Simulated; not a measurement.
All-electron atom: Cn I in [Rn] 5f14 6d9.5 7s2 6f0.5 (fractional occupations, a model configuration).

Calculated with a radial shooting solver on a logarithmic mesh with Libxc functionals: Dirac Kohn-Sham, PBEsol, spin-unpolarised, spherical densities, point nucleus; open shells fill j = l - 1/2 first.

Energy parts (eV):
part                       energy
total                 -1292903.64
kinetic                1894013.02
electron-nucleus      -3627842.72
Hartree                 459848.04
exchange-correlation    -18921.98

Orbitals (lengths in bohr, moments of r in powers of bohr; <r^-3> diverges for s and p1/2; r(max) is where P^2 peaks; r(90%) holds 90 % of the orbital's charge):
| orbital | occ. | eigenvalue (eV) | <r^-3> | <r^2> | r(90%) | r(max) | small-component weight |
|---|---|---|---|---|---|---|---|
| 1s1/2 | 2 | -192906.9 | - | 0.0001386 | 0.0186 | 0.005189 | 2.09e-01 |
| 2s1/2 | 2 | -39206.31 | - | 0.001973 | 0.0647 | 0.03436 | 5.16e-02 |
| 2p1/2 | 2 | -37956.19 | - | 0.001281 | 0.0548 | 0.02250 | 5.17e-02 |
| 2p3/2 | 4 | -27053.88 | 74050 | 0.002434 | 0.0728 | 0.03459 | 3.88e-02 |
| 3s1/2 | 2 | -10489.24 | - | 0.01310 | 0.158 | 0.09922 | 1.81e-02 |
| 3p1/2 | 2 | -9939.801 | - | 0.01151 | 0.151 | 0.09054 | 1.80e-02 |
| 3p3/2 | 4 | -7302.878 | 20130 | 0.01751 | 0.184 | 0.1140 | 1.42e-02 |
| 3d3/2 | 4 | -6539.423 | 3647 | 0.01281 | 0.163 | 0.08612 | 1.41e-02 |
| 3d5/2 | 6 | -6092.164 | 2426 | 0.01432 | 0.171 | 0.09181 | 1.33e-02 |
| 4s1/2 | 2 | -2991.172 | - | 0.05906 | 0.328 | 0.2201 | 7.03e-03 |
| 4p1/2 | 2 | -2734.226 | - | 0.05760 | 0.326 | 0.2150 | 6.91e-03 |
| 4p3/2 | 4 | -1983.402 | 5897 | 0.08183 | 0.387 | 0.2579 | 5.43e-03 |
| 4d3/2 | 4 | -1612.554 | 1046 | 0.07766 | 0.383 | 0.2439 | 5.20e-03 |
| 4d5/2 | 6 | -1492.245 | 670.2 | 0.08450 | 0.399 | 0.2548 | 4.90e-03 |
| 4f5/2 | 6 | -1005.399 | 182.4 | 0.07238 | 0.381 | 0.2082 | 4.55e-03 |
| 4f7/2 | 8 | -970.0282 | 165.1 | 0.07538 | 0.388 | 0.2128 | 4.42e-03 |
| 5s1/2 | 2 | -774.7117 | - | 0.2286 | 0.636 | 0.4387 | 2.66e-03 |
| 5p1/2 | 2 | -662.4703 | - | 0.2385 | 0.653 | 0.4439 | 2.54e-03 |
| 5p3/2 | 4 | -447.5240 | 1680 | 0.3357 | 0.774 | 0.5246 | 1.94e-03 |
| 5d3/2 | 4 | -292.3917 | 268.9 | 0.3793 | 0.834 | 0.5423 | 1.69e-03 |
| 5d5/2 | 6 | -262.2311 | 168.5 | 0.4136 | 0.871 | 0.5649 | 1.57e-03 |
| 6s1/2 | 2 | -141.1091 | - | 0.9550 | 1.30 | 0.8707 | 7.87e-04 |
| 6p1/2 | 2 | -101.4552 | - | 1.102 | 1.41 | 0.9172 | 6.84e-04 |
| 5f5/2 | 6 | -79.6978 | 33.71 | 0.5757 | 1.06 | 0.6085 | 1.14e-03 |
| 5f7/2 | 8 | -73.3867 | 29.93 | 0.6044 | 1.09 | 0.6211 | 1.09e-03 |
| 6p3/2 | 4 | -57.1459 | 320.9 | 1.698 | 1.76 | 1.114 | 4.51e-04 |
| 6d3/2 | 4 | -14.6149 | 30.93 | 3.115 | 2.47 | 1.343 | 2.52e-04 |
| 7s1/2 | 2 | -13.4504 | - | 6.304 | 3.44 | 2.037 | 1.17e-04 |
| 6d5/2 | 5.5 | -11.3302 | 17.57 | 3.694 | 2.71 | 1.430 | 2.14e-04 |
| 6f5/2 | 0.5 | -0.2779 | 0.00007870 | 792.6 | 36.0 | 27.30 | 3.43e-07 |

The highest occupied level is 6f5/2 at -0.278 eV. The density falls to 0.001 e/bohr^3 at r = 4.15 bohr.

Empty levels of this run are not shown, since the potential may be unsettled where no density lies.

Cost: the calculation behind this took 0.58 s of wall time on one thread (processor not recorded).
